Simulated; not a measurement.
Nudged elastic band run: Si₂₅H₆F₄

Input file:

```yaml
crystal:
  lattice:
    - [11.518769, 0.0, 0.0]
    - [3.83959, 6.650365, 0.0]
    - [0.0, 0.0, 18.418765]
  atoms:
    - { symbol: H, position: [0.1111111, 0.1666667, 0.0542925] }
    - { symbol: H, position: [0.4444444, 0.1666667, 0.0542925] }
    - { symbol: H, position: [0.7777778, 0.1666667, 0.0542925] }
    - { symbol: H, position: [0.1111111, 0.6666667, 0.0542925] }
    - { symbol: H, position: [0.4444444, 0.6666667, 0.0542925] }
    - { symbol: H, position: [0.7777778, 0.6666667, 0.0542925] }
    - { symbol: Si, position: [0.1111111, 0.1666667, 0.1357311] }
    - { symbol: Si, position: [0.4444444, 0.1666667, 0.1357311] }
    - { symbol: Si, position: [0.7777778, 0.1666667, 0.1357311] }
    - { symbol: Si, position: [0.1111111, 0.6666667, 0.1357311] }
    - { symbol: Si, position: [0.4444444, 0.6666667, 0.1357311] }
    - { symbol: Si, position: [0.7777778, 0.6666667, 0.1357311] }
    - { symbol: Si, position: [-0.10792097, 0.32408926, 0.1807895] }
    - { symbol: Si, position: [0.22098654, 0.33430211, 0.18200857] }
    - { symbol: Si, position: [0.55493801, 0.33704517, 0.17542611] }
    - { symbol: Si, position: [-0.11396434, 0.83810743, 0.17845932] }
    - { symbol: Si, position: [0.22522094, 0.82570535, 0.17992112] }
    - { symbol: Si, position: [0.55866326, 0.82500447, 0.18181489] }
    - { symbol: Si, position: [-0.14830121, 0.48409621, 0.32581823] }
    - { symbol: Si, position: [0.16831937, 0.4664834, 0.30860542] }
    - { symbol: Si, position: [0.53486581, 0.41638123, 0.29841326] }
    - { symbol: Si, position: [-0.14718959, 0.93123128, 0.30296995] }
    - { symbol: Si, position: [0.18578608, 0.96508748, 0.30695427] }
    - { symbol: Si, position: [0.52873646, 0.96917811, 0.34145147] }
    - { symbol: Si, position: [-0.05160736, 0.14616027, 0.29906248] }
    - { symbol: Si, position: [0.31075057, 0.12451662, 0.30759962] }
    - { symbol: Si, position: [0.6511397, 0.12314515, 0.37484263] }
    - { symbol: Si, position: [-0.0334441, 0.63487925, 0.37592262] }
    - { symbol: Si, position: [0.29661266, 0.62000024, 0.29858157] }
    - { symbol: Si, position: [0.62376344, 0.64268795, 0.29707975] }
    - { symbol: Si, position: [0.39082632, 0.70269125, 0.55182897] }
    - { symbol: F, position: [0.26673287, 0.90658443, 0.52548433] }
    - { symbol: F, position: [0.36799727, 0.52263372, 0.53104859] }
    - { symbol: F, position: [0.52207658, 0.67299845, 0.51354071] }
    - { symbol: F, position: [0.40661622, 0.70877136, 0.63670637] }
basis:
  ecutwfc: 420.0
kpoints:
  mp_grid: { grid: [1, 2, 1] }
hamiltonian:
  xc: pbe
  pseudopotentials: { kind: paw, paw: { folder: soft_1 } }
scf:
  occupations: { method: gaussian, width: 0.05 }
  lower_state_search: "off"
neb:
  images: 7
  f_tol: 0.05
  initial_path: idpp
  max_iterations: 29
  constraints: [{ sites: [0, 1, 2, 3, 4, 5, 6, 7, 8, 9, 10, 11] }]
  final_atoms:
    - { symbol: H, position: [0.11111112, 0.16666666, 0.05429246] }
    - { symbol: H, position: [0.44444446, 0.16666666, 0.05429246] }
    - { symbol: H, position: [0.77777781, 0.16666666, 0.05429246] }
    - { symbol: H, position: [0.11111112, 0.66666663, 0.05429246] }
    - { symbol: H, position: [0.44444446, 0.66666663, 0.05429246] }
    - { symbol: H, position: [0.77777781, 0.66666663, 0.05429246] }
    - { symbol: Si, position: [0.11111112, 0.16666666, 0.13573114] }
    - { symbol: Si, position: [0.44444446, 0.16666666, 0.13573114] }
    - { symbol: Si, position: [0.77777781, 0.16666666, 0.13573114] }
    - { symbol: Si, position: [0.11111112, 0.66666663, 0.13573114] }
    - { symbol: Si, position: [0.44444446, 0.66666663, 0.13573114] }
    - { symbol: Si, position: [0.77777781, 0.66666663, 0.13573114] }
    - { symbol: Si, position: [-0.11086402, 0.33355545, 0.17628388] }
    - { symbol: Si, position: [0.22327733, 0.33272012, 0.18526333] }
    - { symbol: Si, position: [0.55535434, 0.33358318, 0.17577823] }
    - { symbol: Si, position: [-0.11138238, 0.83272362, 0.17567119] }
    - { symbol: Si, position: [0.22039675, 0.8350749, 0.17270139] }
    - { symbol: Si, position: [0.55601166, 0.83500241, 0.17963679] }
    - { symbol: Si, position: [-0.10178422, 0.3385397, 0.30269709] }
    - { symbol: Si, position: [0.21026825, 0.34180564, 0.3200491] }
    - { symbol: Si, position: [0.54823103, 0.33783373, 0.30455416] }
    - { symbol: Si, position: [-0.1101753, 0.80273774, 0.30333823] }
    - { symbol: Si, position: [0.20663652, 0.83578439, 0.29708218] }
    - { symbol: Si, position: [0.53882569, 0.82115336, 0.3107531] }
    - { symbol: Si, position: [-0.01868468, 0.00535655, 0.33912952] }
    - { symbol: Si, position: [0.31608263, -0.01173647, 0.35489954] }
    - { symbol: Si, position: [0.65721869, -0.01015033, 0.31676045] }
    - { symbol: Si, position: [-0.00827834, 0.50090885, 0.37361439] }
    - { symbol: Si, position: [0.32768013, 0.52008986, 0.35293965] }
    - { symbol: Si, position: [0.6784, 0.48050612, 0.34367634] }
    - { symbol: Si, position: [0.33271706, 0.74494788, 0.44632198] }
    - { symbol: F, position: [-0.0247831, 1.00686117, 0.42746851] }
    - { symbol: F, position: [0.45634574, 0.65988595, 0.50185007] }
    - { symbol: F, position: [0.68988079, 0.46360852, 0.43164506] }
    - { symbol: F, position: [0.20491453, 0.83206919, 0.49888108] }
  order_check: true
```

Run as:

```bash
$ dft run input.yaml --threads 2 --pin off --max-ram 5120MiB --backend cpu --events-out ev --progress --plain --runs-dir out
```

Output, in part (warnings, iteration lines):

```
NEB end point (image 0): max|allowed force component| = 2.748e-2 eV/Å (the criterion of neb.relax_end_points is 1.000e-2)
NEB end point (image 8): max|allowed force component| = 2.699e-2 eV/Å (the criterion of neb.relax_end_points is 1.000e-2)
NEB iter   1: max|band force component| = 3.387e0 eV/Å  barrier→ = 7.8350 eV  barrier← = 9.6945 eV  Δτ_max = 0.2000 Å  (141 SCF iters)
NEB iter   2: max|band force component| = 3.316e0 eV/Å  barrier→ = 6.0678 eV  barrier← = 7.9272 eV  Δτ_max = 0.2000 Å  (89 SCF iters)
NEB iter   3: max|band force component| = 5.072e0 eV/Å  barrier→ = 4.4614 eV  barrier← = 6.3209 eV  Δτ_max = 0.1037 Å  (77 SCF iters)
NEB iter   4: max|band force component| = 2.629e0 eV/Å  barrier→ = 3.5327 eV  barrier← = 5.3921 eV  Δτ_max = 0.1043 Å  (73 SCF iters)
NEB iter   5: max|band force component| = 3.347e0 eV/Å  barrier→ = 2.8008 eV  barrier← = 4.6603 eV  Δτ_max = 0.0514 Å  (71 SCF iters)
NEB iter   6: max|band force component| = 2.615e0 eV/Å  barrier→ = 2.4135 eV  barrier← = 4.2730 eV  Δτ_max = 0.0512 Å  (66 SCF iters)
NEB iter   7: max|band force component| = 2.005e0 eV/Å  barrier→ = 2.0297 eV  barrier← = 3.8891 eV  Δτ_max = 0.1041 Å  (64 SCF iters)
NEB iter   8: max|band force component| = 1.640e0 eV/Å  barrier→ = 1.4223 eV  barrier← = 3.2817 eV  Δτ_max = 0.1039 Å  (68 SCF iters)
[... lines left out ...]
Error: NEB band did not converge after 29 iterations: max|band force component| = 1.53e0 eV/Å (threshold 5.0e-2); raise `neb.max_iterations` in a new run, which can start from the last band evaluated (`neb.initial_path`, with `crystal.atoms` and `neb.final_atoms` set to its first and last images), …
```

The run ended unconverged. The band didn't meet its force threshold, so its energies are provisional: the largest band force was still 1.53 eV/Å, and over the last iterations the top moved between 0.48 and 0.55 eV. Neighbouring images lie up to 2.3 Å apart, so the band is torn or far too coarse. Inner images lie below an end point, which means an intermediate or an end that isn't the lowest structure nearby. Limits of this set-up: coarse k mesh, slab without dipole correction, no dispersion correction for a molecule that may bind weakly.

Final band (atoms are numbered from 1 in the order of the input):

| image | path coordinate (Å) | energy (eV) | Si13–Si25 (Å) | Si18–Si30 (Å) | Si31–F32 (Å) |
| --- | --- | --- | --- | --- | --- |
| 0 | 0.00 | 0.00 | 2.48 | 2.45 | 1.58 |
| 1 | 2.25 | -0.24 | 2.51 | 2.44 | 1.58 |
| 2 | 4.50 | -0.07 | 2.54 | 2.46 | 1.58 |
| 3 | 6.75 | 0.48 | 2.64 | 2.57 | 1.65 |
| 4 | 8.76 | -0.72 | 2.63 | 3.59 | 1.61 |
| 5 | 10.82 | -1.33 | 3.31 | 3.74 | 1.61 |
| 6 | 12.88 | -1.40 | 3.52 | 3.80 | 1.64 |
| 7 | 14.94 | -0.90 | 3.76 | 3.87 | 2.55 |
| 8 | 17.00 | -1.86 | 3.71 | 3.83 | 3.58 |

Run time: 39 min on 2 threads of Arm Neoverse V2 (shared host), peak memory 3.1 GiB.
